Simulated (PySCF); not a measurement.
**Static response to an electric field**

Cu(acnac)(C2H4), C₇H₁₂CuNO (singlet state).
Geometry (PBE0-D3(BJ)/def2-SVP, Å), atoms numbered from 1 in this order:
```xyz
22
C7H12CuNO angstrom
Cu    -0.6998   -1.3448    0.0070
O      1.1830   -0.9469   -0.2240
C      1.6414    0.2336   -0.1922
C      3.1332    0.3672   -0.3995
C      0.9031    1.4080    0.0179
C     -0.4923    1.4966    0.2227
C     -1.0688    2.8814    0.3791
N     -1.3045    0.4629    0.2531
H      3.3516    1.0027   -1.2713
H      3.6088    0.8368    0.4751
H      3.5688   -0.6270   -0.5577
H      1.4602    2.3466    0.0183
H     -0.4180    3.5164    0.9964
H     -2.0685    2.8527    0.8372
H     -1.1573    3.3639   -0.6077
H     -2.2707    0.7332    0.4111
C     -0.9358   -3.3287   -0.1571
C     -2.1595   -2.7133    0.0559
H     -0.6084   -3.6064   -1.1641
H     -0.3826   -3.7919    0.6663
H     -2.6103   -2.6869    1.0536
H     -2.8377   -2.5012   -0.7774
```

Level: CAM-B3LYP/def2-SVPD (PySCF), static field, nuclei fixed, core orbitals frozen in the response. The polarisability tensor in these axes (au):

```
x   141.28   6.52  -7.79
y     6.52 146.67   4.47
z    -7.79   4.47  81.61
```

Diagonalise the tensor; give its mean and Δα, where Δα² is half the sum of the squared differences of the eigenvalues.

Principal values 80.20, 138.34 and 151.04 au; mean 123.19 au = 18.25 Å³ = 20.31 × 10⁻⁴⁰ C²·m²/J; Δα = 65.42 au (53 % of the mean).

What is the dipole moment, and where does it point?

(-1.82, 0.73, 0.24) D, 1.97 D in size, pointing from the negative to the positive side. Measured along this direction, the outermost atoms are H11 at the negative end and H14 at the positive end.

Find the Langevin capture rate constant for H3+ (3.023 u) meeting this molecule (189.021 u), k = 2.342 × 10⁻⁹ cm³/s × √(α in Å³ / reduced mass in u).

The reduced mass is 2.98 u, so k = 5.80 × 10⁻⁹ cm³/s. The formula leaves out the permanent dipole, which adds to the capture rate.

Give the eigenvalues of the traceless quadrupole moment Θ = ½Σq(3rr − r²1), origin at the centre of nuclear charge.

-5.26, 1.07, 4.19 D·Å. The values depend on the origin, since the dipole doesn't vanish. The electronic extent ⟨r²⟩ about the same centre is 2096 bohr², a root-mean-square distance of 2.45 Å for the 98 electrons.

Rayleigh depolarisation ratio (linearly polarised light, static tensor)?

ρ = 3Δα²/(45ᾱ² + 4Δα²) = 12840.4/(682914 + 17120.6) = 0.0183.

How large is μ²/3kT at 250 K beside α?

In Gaussian units μ²/3kT = 37.66 Å³ against 18.25 Å³, a ratio of 2.06; the Debye molar polarisation (4π/3)N_A(α + μ²/3kT) is 141.1 cm³/mol, leaving out the vibrational part.

Sum over states: ᾱ = Σ f/ω², ω in Eh. What share falls to these 15 lowest TDDFT singlets (eV, f)? 4.65, 0.2061; 4.72, 0.0002; 4.91, 0.0010; 5.17, 0.0414; 5.33, 0.0008; 5.47, 0.0095; 5.48, 0.0011; 5.70, 0.2541; 5.90, 0.0004; 5.96, 0.1223; 6.02, 0.1200; 6.15, 0.0016; 6.17, 0.0109; 6.25, 0.0020; 6.42, 0.0011.

They add up to 19.63 au, 15.9 % of the 123.19 au; the largest single term is 7.06 au, from the state at 4.65 eV. Terms in order: 7.06, 0.01, 0.03, 1.15, 0.02, 0.24, 0.03, 5.80, 0.01, 2.54, 2.45, 0.03, 0.21, 0.04, 0.02 au. Higher excitations give the rest. The strengths listed sum to 0.773.

Isolated species at its PBE0-D3(BJ)/def2-SVP geometry, gas phase.

Cost: the TDDFT CAM-B3LYP/def2-SVPD run behind this (22 atoms in its input) needed 2.3 min on 2 threads of Intel Xeon Platinum 8559C, with a peak memory of 2.3 GiB. The host was shared with other jobs.
